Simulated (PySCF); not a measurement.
B(H)2(F)(AsH3) (AsBFH5), SMILES BF.[AsH3] (of its parts, which are bonded in the computed structure), neutral, multiplicity 1. Atoms are numbered in the order given.

```xyz
8

B      0.6655    -1.6818     0.0000
H      1.2348    -1.5445     1.0597
H      1.2348    -1.5445    -1.0597
F     -0.4984    -2.3450     0.0000
As    -0.0293     0.8397     0.0000
H     -0.7598     1.5626    -1.1244
H     -0.7598     1.5626     1.1244
H      1.1753     1.7696     0.0000
```
Charge 0, spin multiplicity 1.

Coordinates come from a B3LYP-D3(BJ)/def2-SVP optimisation.

Calculation: B3LYP-D3(BJ)/def2-SVP (PySCF).

Frequencies are harmonic and unscaled.

Computed harmonic wavenumbers and intensities:
| mode | ν (cm⁻¹) | IR (km/mol) | moving atoms (share of kinetic energy) |
|---|---|---|---|
| 1 | 54 | 19.8 | F 36 %, B 31 %, As 26 % |
| 2 | 76 | 0.0 | H 85 % |
| 3 | 106 | 4.2 | H 70 %, B 19 %, F 10 % |
| 4 | 116 | 0.1 | H 95 % |
| 5 | 288 | 30.6 | H 37 %, B 30 %, F 27 % |
| 6 | 632 | 1.1 | H 92 % |
| 7 | 900 | 263.2 | H 95 % |
| 8 | 1010 | 0.6 | H 92 % |
| 9 | 1011 | 21.0 | H 98 % |
| 10 | 1023 | 43.9 | H 82 %, B 14 % |
| 11 | 1068 | 259.3 | H 83 %, B 16 % |
| 12 | 1136 | 21.8 | H 55 %, F 28 %, B 16 % |
| 13 | 1308 | 152.9 | B 45 %, H 44 %, F 11 % |
| 14 | 2207 | 84.8 | H 99 % |
| 15 | 2228 | 70.1 | H 99 % |
| 16 | 2234 | 68.6 | H 99 % |
| 17 | 2535 | 77.1 | H 96 % |
| 18 | 2626 | 172.5 | H 88 %, B 12 % |
